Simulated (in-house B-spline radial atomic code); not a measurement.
Binding energies in Es2+

NIST's tabulated ground configuration is [Rn] 5f11; each binding energy is the energy of the ion with one electron taken from that subshell, relaxed, less that of the parent. Method: Dirac-Kohn-Sham PBE, spherical fractional occupations, Fermi nucleus of rms radius 5.85048 fm. Calculated with a radial B-spline atomic code at the basis-set limit. Energies include first-order Breit, QED and recoil terms.

```tsv
subshell	X-ray name	binding energy (eV)	-ε (eV)	relaxation (eV)
1s	K	138625	138601.4	-876.1
2s	L1	26679.1	26646.7	-168.3
2p1/2	L2	25889.7	25799.9	-224.6
2p3/2	L3	20343.5	20250.9	-164.2
3s	M1	6910	6890.2	-49.5
3p1/2	M2	6519.6	6494.4	-54.5
3p3/2	M3	5221.2	5191.4	-44.7
3d3/2	M4	4610.4	4566.1	-55.0
3d5/2	M5	4358.3	4313.8	-51.8
4s	N1	1850.8	1837.4	-20.9
4p1/2	N2	1667.2	1653.1	-21.2
4p3/2	N3	1316.5	1301.1	-18.5
4d3/2	N4	1026.3	1009.2	-18.9
4d5/2	N5	963.6	946.4	-18.3
4f5/2	N6	581.4	561.8	-19.5
4f7/2	N7	564.1	544.5	-19.2
5s	O1	438.9	430.5	-10.3
5p1/2	O2	363.1	354.7	-10.1
5p3/2	O3	273	264.4	-9.3
5d3/2	O4	161.8	153.3	-8.8
5d5/2	O5	148.5	139.9	-8.6
6s	P1	78.68	72.11	-6.94
6p1/2	P2	56.05	49.74	-6.58
6p3/2	P3	41.77	35.91	-5.95
5f	-	26.16	18.82	-7.22
```

Relaxation = -ε minus the binding energy without Breit, QED and recoil terms. With a density functional, K lines can miss by some tenths of a per cent, more in light atoms. For a density functional the relaxation so defined is negative, because -ε of a Kohn-Sham level is smaller than the binding energy.

Emission lines follow as differences of binding energies, with λ = 12398.42 eV·Å / E:

```csv
line,holes,energy (eV),wavelength (Å)
K-L3,1s → 2p3/2,118281.9,0.10482
K-L2,1s → 2p1/2,112735.7,0.10998
K-M3,1s → 3p3/2,133404.2,0.092939
L3-M5,2p3/2 → 3d5/2,15985.2,0.77562
L2-M4,2p1/2 → 3d3/2,21279.3,0.58265
L1-M3,2s → 3p3/2,21457.9,0.5778
L3-M1,2p3/2 → 3s,13433.5,0.92295
L2-N4,2p1/2 → 4d3/2,24863.4,0.49866
M5-N7,3d5/2 → 4f7/2,3794.2,3.2677
M4-N6,3d3/2 → 4f5/2,4029.0,3.0773
```

Problem. What screening constant σ does Moseley's law, E = (3/4)·13.6057 eV·(Z - σ)², need for K-L3?

Solution. σ = -8.66.

Moseley's non-relativistic formula needs a falling, then negative, screening constant for heavy elements, because relativity binds the 1s electron more strongly than the formula allows.

Problem. What does it cost to remove both a 2p1/2 and a 3p3/2 electron?

Solution. 31250 eV, which is 138.8 eV more than the two single binding energies together.

Problem. What does it cost to remove both a 3d5/2 and a 4p3/2 electron?

Solution. 5722.1 eV, which is 47.3 eV more than the two single binding energies together.

Problem. What does it cost to remove two 5p3/2 electrons?

Solution. 566.04 eV, which is 19.99 eV more than the two single binding energies together.

Cost: 39 timed runs behind this needed 1.5 to 2.1 s of wall time each (median 1.6 s), on one thread (processor not recorded).
